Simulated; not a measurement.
Bond length: PBE against PBE0 for 12 species with N–H bonds (Å; each level at its own relaxed geometries; where no basis is named, def2-TZVP; DFT functionals carry a dispersion term only where D3 is named).

```
species                                                 quantity    PBE
-------------------------------------------------  -------------  -----
CH9NSi2 (SMILES [SiH3]CN[SiH3]), singlet           mean N–H bond  1.017
C2H9NSi (SMILES C[C@H](N)[SiH3]), singlet          mean N–H bond  1.024
CH7NSi (SMILES C[SiH2]N), singlet                  mean N–H bond  1.017
C2H8GaN (SMILES C[CH2][GaH][NH2]), singlet         mean N–H bond  1.014
C2H11NSi2, C[SiH2]N[SiH2]C (C1), singlet           mean N–H bond  1.018
BH3(HNMe2), singlet                                mean N–H bond  1.026
[B3H5N3]+, singlet                                 mean N–H bond  1.018
C2H8AlN (SMILES C[CH2][AlH][NH2]), singlet         mean N–H bond  1.016
C2H7NSi (SMILES C=C[SiH2]N), singlet               mean N–H bond  1.016
C2H9NSi2 (SMILES N[C@@H]1C[SiH2][SiH2]1), singlet  mean N–H bond  1.023
C2H6GaN (SMILES C=[C](N)[GaH2]), singlet           mean N–H bond  1.016
CH6AlN (SMILES [CH3][AlH][NH2]), singlet           mean N–H bond  1.016
```

Q: In which direction, and by how much, should these PBE values differ from PBE0?

A: Over these rows PBE lies above PBE0 in 12 and below it in 0. Mean signed difference +0.009 Å (median +0.009), mean absolute 0.009 Å. Range: +0.009 (CH9NSi2 (SMILES [SiH3]CN[SiH3]), singlet) to +0.010 (C2H9NSi (SMILES C[C@H](N)[SiH3]), singlet); nearest: CH9NSi2 (SMILES [SiH3]CN[SiH3]), singlet; C2H8GaN (SMILES C[CH2][GaH][NH2]), singlet; C2H11NSi2, C[SiH2]N[SiH2]C (C1), singlet; BH3(HNMe2), singlet; [B3H5N3]+, singlet; C2H8AlN (SMILES C[CH2][AlH][NH2]), singlet; C2H6GaN (SMILES C=[C](N)[GaH2]), singlet; CH6AlN (SMILES [CH3][AlH][NH2]), singlet.

```json
[
 {"species": "CH9NSi2 (SMILES [SiH3]CN[SiH3]), singlet", "quantity": "mean N–H bond", "PBE": "1.017", "PBE0": "1.008", "PBE − PBE0": "+0.009"},
 {"species": "C2H8GaN (SMILES C[CH2][GaH][NH2]), singlet", "quantity": "mean N–H bond", "PBE": "1.014", "PBE0": "1.006", "PBE − PBE0": "+0.009"},
 {"species": "C2H11NSi2, C[SiH2]N[SiH2]C (C1), singlet", "quantity": "mean N–H bond", "PBE": "1.018", "PBE0": "1.010", "PBE − PBE0": "+0.009"},
 {"species": "BH3(HNMe2), singlet", "quantity": "mean N–H bond", "PBE": "1.026", "PBE0": "1.016", "PBE − PBE0": "+0.009"},
 {"species": "[B3H5N3]+, singlet", "quantity": "mean N–H bond", "PBE": "1.018", "PBE0": "1.010", "PBE − PBE0": "+0.009"},
 {"species": "C2H8AlN (SMILES C[CH2][AlH][NH2]), singlet", "quantity": "mean N–H bond", "PBE": "1.016", "PBE0": "1.007", "PBE − PBE0": "+0.009"},
 {"species": "C2H6GaN (SMILES C=[C](N)[GaH2]), singlet", "quantity": "mean N–H bond", "PBE": "1.016", "PBE0": "1.007", "PBE − PBE0": "+0.009"},
 {"species": "CH6AlN (SMILES [CH3][AlH][NH2]), singlet", "quantity": "mean N–H bond", "PBE": "1.016", "PBE0": "1.007", "PBE − PBE0": "+0.009"},
 {"species": "C2H9NSi (SMILES C[C@H](N)[SiH3]), singlet", "quantity": "mean N–H bond", "PBE": "1.024", "PBE0": "1.014", "PBE − PBE0": "+0.010"},
 {"species": "CH7NSi (SMILES C[SiH2]N), singlet", "quantity": "mean N–H bond", "PBE": "1.017", "PBE0": "1.008", "PBE − PBE0": "+0.010"},
 {"species": "C2H7NSi (SMILES C=C[SiH2]N), singlet", "quantity": "mean N–H bond", "PBE": "1.016", "PBE0": "1.007", "PBE − PBE0": "+0.010"},
 {"species": "C2H9NSi2 (SMILES N[C@@H]1C[SiH2][SiH2]1), singlet", "quantity": "mean N–H bond", "PBE": "1.023", "PBE0": "1.013", "PBE − PBE0": "+0.010"}
]
```

PBE0 is itself an approximate functional, so these are differences between two approximations. How the rows were picked: each rests on the lowest structure that PBE0 found for a species, here main-group singlets alone whose bonds of this kind lie within 0.06 Å of each other, and only if it has the bonds drawn (isomer and cluster sets apart). 46 such values of this class stand on points that pass the checks (modes over 15 cm⁻¹, clear bonding, no singlet with degenerate open orbitals and, where defined, T1 under 0.022 for singlets or 0.03 for open shells and <S²> within 0.1 of the pure value); species with a large T1 in CCSD(T) are not taken. For 44 of them PBE reaches like points (same bonds, angles within 12°, torsions within 30°, angle sums at three-coordinate atoms within 8°) that pass too; the other 2 are left out, so the spread may be understated. These 12, one a species, are a random draw from those not tabulated elsewhere. Differences are taken before rounding.

C2H6GaN (SMILES C=[C](N)[GaH2]), singlet: The multiplicity was held at 1; other spin states were not compared, and one may lie lower.
